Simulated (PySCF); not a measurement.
[RuCp(CO)2(CNH)]+, C8H6NO2Ru (charge +1 and singlet state).
Bonds: Ru1–C2, Ru1–C3, Ru1–C4, Ru1–C5, Ru1–C6, Ru1–C12, Ru1–C14, Ru1–C16, C2–C3, C2–C6, C3–C4, C4–C5, C5–C6, C12–O13, C14–O15, C16–N17. Hydrogens: H7 on C2; H8 on C3; H9 on C4; H10 on C5; H11 on C6; H18 on N17.

Method: PBE0-D3(BJ)/def2-SVP geometry optimisation, gas phase, def2 core potentials past Kr (PySCF).

(1) Give the optimised bond lengths and angles.

Answers

(1) 
| bond | length (bohr) |
| --- | --- |
| Ru1–C2 and 3 like bonds | 4.227 |
| Ru1–C3 | 4.247 |
| Ru1–C12, Ru1–C14 | 3.590 |
| Ru1–C16 | 3.673 |
| C2–C3, C2–C6 | 2.705 |
| C2–H7 and 4 like bonds | 2.059 |
| C3–C4, C5–C6 | 2.682 |
| C4–C5 | 2.720 |
| C12–O13, C14–O15 | 2.144 |
| C16–N17 | 2.198 |
| N17–H18 | 1.904 |

Bonds in one row agree within 0.02 bohr and their mean is given. A selection of angles:
| angle | degrees |
| --- | --- |
| C2–Ru1–C3 | 37.2 |
| C2–Ru1–C4 | 62.3 |
| C2–Ru1–C12 | 102.9 |
| C2–Ru1–C14 | 157.4 |
| C2–Ru1–C16 | 105.6 |
| C3–Ru1–C12 | 138.6 |
| C3–Ru1–C14 | 129.5 |
| C3–Ru1–C16 | 91.9 |
| C4–Ru1–C12 | 154.1 |
| C4–Ru1–C14 | 97.4 |
| C4–Ru1–C16 | 113.3 |
| C5–Ru1–C12 | 117.6 |
| C5–Ru1–C14 | 95.7 |
| C5–Ru1–C16 | 150.6 |
| C6–Ru1–C12 | 93.0 |
| C6–Ru1–C14 | 126.1 |
| C6–Ru1–C16 | 142.5 |
| C12–Ru1–C14 | 91.8 |
| C12–Ru1–C16 | 90.6 |
| Ru1–C2–C3 | 71.9 |
| C3–C2–C6 | 107.3 |
| C2–C3–C4 | 108.6 |
| Ru1–C12–O13 | 177.8 |
| Ru1–C16–N17 | 178.5 |
| H18–N17–C16 | 179.2 |

Dihedral angles: C2–Ru1–C4–C3 -37° (synclinal); C2–Ru1–C5–C4 -80° (synclinal). The mirror-image conformer, all signs reversed, is as good.

Ru1 (ruthenium bonded to 8 C) has angles from 36.9° to 157.4°. The 5 C–C bonds span 1.418 Å (C5–C6) to 1.439 Å (C4–C5), a spread of 0.021 Å. The 8 C–Ru bonds span 1.899 Å (Ru1–C12) to 2.247 Å (Ru1–C3), a spread of 0.348 Å.

Point group: C1 (no symmetry element, even within 0.4 Å). PBE0-D3(BJ)/def2-SVP frequencies: not computed here.

The PBE0-D3(BJ)/def2-SVP geometry optimisation behind this (18 atoms in its input) took 9.5 min on one thread of Arm Neoverse V2, with a peak memory of 1.1 GiB. The host was shared with other jobs.
